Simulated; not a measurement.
Species: the fermium anion Fm-. Configuration: [Rn] 5f13 7s2. Method: scalar-relativistic Kohn-Sham, PBE, spin-polarised, spherical densities, finite nucleus; open shells are filled with parallel spins first (spin-orbit coupling, left out, can overturn this in heavy ions); Fermi nuclear charge, rms radius 5.89 fm (estimated from 0.836 A^(1/3) + 0.57 fm); hard spherical wall at 1.5 bohr; computed with a radial shooting solver on a logarithmic mesh with Libxc functionals.

Radial electron density D(r) = 4 pi r^2 rho(r):

| r (bohr) | D(r) (e/bohr) | spin D(r) |
|---|---|---|
| 0.0005719 | 17.46 | -0.0000151 |
| 0.00065 | 20.54 | -0.0000177 |
| 0.0007388 | 24.10 | -0.0000206 |
| 0.000833 | 27.92 | -0.0000238 |
| 0.0009467 | 32.56 | -0.0000276 |
| 0.001076 | 37.84 | -0.0000318 |
| 0.001223 | 43.81 | -0.0000366 |
| 0.00139 | 50.49 | -0.0000418 |
| 0.00158 | 57.91 | -0.0000475 |
| 0.001795 | 66.05 | -0.0000536 |
| 0.002041 | 74.86 | -0.0000601 |
| 0.002301 | 83.66 | -0.0000663 |
| 0.002615 | 93.46 | -0.0000731 |
| 0.002972 | 103.5 | -0.0000798 |
| 0.003378 | 113.5 | -0.0000862 |
| 0.003839 | 123.0 | -0.0000923 |
| 0.004363 | 131.7 | -0.0000980 |
| 0.004959 | 139.1 | -0.000104 |
| 0.005636 | 144.7 | -0.000109 |
| 0.006355 | 148.0 | -0.000116 |
| 0.007223 | 149.1 | -0.000126 |
| 0.008209 | 147.7 | -0.000141 |
| 0.00933 | 144.2 | -0.000165 |
| 0.0106 | 139.2 | -0.000202 |
| 0.01205 | 134.0 | -0.000256 |
| 0.0137 | 130.2 | -0.000332 |
| 0.01557 | 129.3 | -0.000430 |
| 0.01755 | 132.6 | -0.000542 |
| 0.01995 | 141.2 | -0.000673 |
| 0.02267 | 154.6 | -0.000798 |
| 0.02577 | 171.0 | -0.000891 |
| 0.02929 | 187.0 | -0.000910 |
| 0.03329 | 198.5 | -0.000805 |
| 0.03783 | 202.0 | -0.000502 |
| 0.043 | 196.3 | 0.000133 |
| 0.04848 | 184.3 | 0.00126 |
| 0.0551 | 169.7 | 0.00355 |
| 0.06263 | 160.3 | 0.00800 |
| 0.07118 | 161.7 | 0.0165 |
| 0.0809 | 173.8 | 0.0318 |
| 0.09195 | 189.6 | 0.0576 |
| 0.1045 | 198.3 | 0.0979 |
| 0.1188 | 191.5 | 0.155 |
| 0.1339 | 171.5 | 0.221 |
| 0.1522 | 145.9 | 0.299 |
| 0.173 | 129.9 | 0.368 |
| 0.1966 | 130.8 | 0.406 |
| 0.2235 | 142.3 | 0.391 |
| 0.254 | 149.2 | 0.315 |
| 0.2887 | 139.7 | 0.191 |
| 0.3281 | 114.9 | 0.0620 |
| 0.3699 | 88.45 | -0.00537 |
| 0.4204 | 67.98 | 0.0405 |
| 0.4778 | 58.82 | 0.243 |
| 0.5431 | 56.64 | 0.584 |
| 0.6172 | 56.16 | 0.988 |
| 0.7015 | 55.21 | 1.35 |
| 0.7973 | 53.04 | 1.57 |
| 0.9062 | 48.90 | 1.57 |
| 1.022 | 43.47 | 1.33 |
| 1.161 | 33.91 | 0.854 |
| 1.32 | 14.64 | 0.287 |

D(r) has 4 maxima, at r = 0.00717, 0.0372, 0.106, 0.254 bohr, and minima at 0.0151, 0.0657, 0.183 bohr, inside which lie 1.82, 10.67, 30.20 electrons.

Timing: the run behind this took 0.39 s (wall time) on one thread (processor not recorded).
